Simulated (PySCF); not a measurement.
PySCF input:

```python
from pyscf import gto, scf, dft

mol = gto.M(
    atom='''
    C     1.04026750   -0.37593961   -0.01423724
    N    -0.11684659    0.48974460    0.19151581
    C    -1.24598269   -0.02303043   -0.18381086
    H     1.77800493    0.11733555   -0.66719488
    H     1.55320242   -0.56566915    0.94223077
    H     0.76036857   -1.34627438   -0.46512181
    H    -2.03935871    0.76021600    0.03776388
    ''',
    basis='def2-tzvpd',
    charge=-1,
    spin=0,
    verbose=4,
)

mf = dft.RKS(mol, xc='bp86').density_fit(auxbasis='def2-universal-jkfit')
mf.grids.level = 3
mf.conv_tol = 1e-9
mf.max_cycle = 100
mf.max_memory = 1500
mf.kernel()
if not mf.converged:
    mf = mf.newton()
    mf.kernel(mf.make_rdm1())
mf.analyze()
```

Predict the final energy.

-133.35009 Eh (BP86/def2-TZVPD).

It need not be the lowest isomer of its formula. Whether it binds its extra electron was not tested at this geometry.
